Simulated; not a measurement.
The numbers below are computed, except where a source is named.
Cf IV, 95 electrons, occupied as [Rn] 5f9. Level of theory: scalar-relativistic Kohn-Sham, PBE, spin-unpolarised, spherical densities, finite nucleus; Fermi nuclear charge, rms radius 5.84 fm (estimated from 0.836 A^(1/3) + 0.57 fm) (a radial shooting solver on a logarithmic mesh with Libxc functionals).

Radial electron density D(r) = 4 pi r^2 rho(r):

r (bohr),D(r) (e/bohr)
0.0005923,16.01
0.0007963,23.39
0.001062,33.31
0.001428,46.94
0.001905,63.89
0.002561,84.78
0.003415,106.9
0.004592,127.9
0.006124,141.6
0.008234,144.1
0.01098,135.6
0.01476,126.2
0.01969,133.7
0.02648,165.4
0.03531,194.3
0.04748,185.1
0.06332,157.3
0.08514,171.0
0.1136,190.5
0.1527,144.7
0.2036,123.6
0.2738,141.2
0.3651,93.02
0.4909,51.11
0.6547,46.75
0.8803,31.19
1.174,18.27
1.579,10.03
2.105,3.558
2.831,0.6057
3.775,0.04673
5.076,0.001147

D(r) has 4 maxima, at r = 0.00754, 0.0386, 0.109, 0.263 bohr, and minima at 0.0156, 0.0681, 0.189 bohr, inside which lie 1.82, 10.74, 30.18 electrons.

Timing: the calculation behind this took 0.17 s on one thread (processor not recorded).
